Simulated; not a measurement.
Relaxation of cis-HfBr2(OAc)2 (C₄H₆Br₂HfO₄) (charge 0, singlet) with RKS PBE-D4/def2-SVP.

Positions (Å) and forces (eV/Å) at steps 22, 24 of 24:

```xyz
17
step=22 energy=-153783.1201 eV
Hf    1.100   -0.021    1.163   -0.009    0.000   -0.009
Br    0.798   -0.521    3.612    0.001    0.000    0.002
Br    3.564    0.439    0.917    0.001    0.001    0.000
O    -1.115    0.373    0.870    0.003    0.011    0.001
C    -0.861    1.616    0.770   -0.011   -0.010   -0.004
C    -1.920    2.640    0.517   -0.011    0.005   -0.002
O     0.382    1.980    0.882    0.017   -0.005    0.002
H    -2.926    2.199    0.622    0.018    0.011    0.000
H    -1.791    3.033   -0.514    0.000   -0.004    0.016
H    -1.784    3.495    1.208   -0.010   -0.014   -0.012
O     0.819   -2.000    0.392    0.008   -0.001    0.014
C     0.742   -1.609   -0.846   -0.024    0.016   -0.010
C     0.562   -2.614   -1.938    0.011   -0.014    0.028
O     0.841   -0.360   -1.070    0.005   -0.016    0.001
H    -0.279   -3.291   -1.686    0.015    0.018   -0.004
H     1.475   -3.242   -1.992   -0.013    0.004   -0.008
H     0.392   -2.116   -2.907   -0.001    0.001   -0.014
17
step=24 energy=-153783.1204 eV
Hf    1.107   -0.017    1.161   -0.004    0.000   -0.006
Br    0.807   -0.513    3.611    0.001    0.000    0.001
Br    3.570    0.449    0.914    0.000    0.000   -0.001
O    -1.111    0.369    0.869    0.004    0.014    0.006
C    -0.860    1.613    0.767   -0.009   -0.012   -0.020
C    -1.922    2.634    0.515   -0.011    0.010    0.002
O     0.382    1.980    0.876    0.014   -0.004    0.010
H    -2.927    2.183    0.589    0.019    0.013   -0.001
H    -1.772    3.055   -0.501   -0.004   -0.007    0.022
H    -1.808    3.471    1.232   -0.010   -0.017   -0.017
O     0.829   -1.998    0.392    0.002   -0.003    0.015
C     0.746   -1.607   -0.846   -0.007    0.012   -0.016
C     0.557   -2.613   -1.935    0.006   -0.019    0.020
O     0.846   -0.359   -1.071    0.000   -0.013    0.001
H    -0.307   -3.263   -1.691    0.020    0.020   -0.009
H     1.452   -3.268   -1.973   -0.022    0.013   -0.006
H     0.413   -2.114   -2.909    0.000   -0.008   -0.002
```

In the def2 sets Hf takes a core potential; there is no spin–orbit coupling.

Timing: the PBE-D4/def2-SVP relaxation behind this (17 atoms in its input) took 52 s (wall time) on one NVIDIA H100 GPU, with 2 threads of AMD EPYC 7R13. Launch command: `dft run in.yaml --threads 2 --pin off --events-out ev --progress --plain --max-ram 32768MiB --backend cuda --devices 0, --max-vram 18GiB`. The host and GPU were shared with other jobs. The program was a development build.
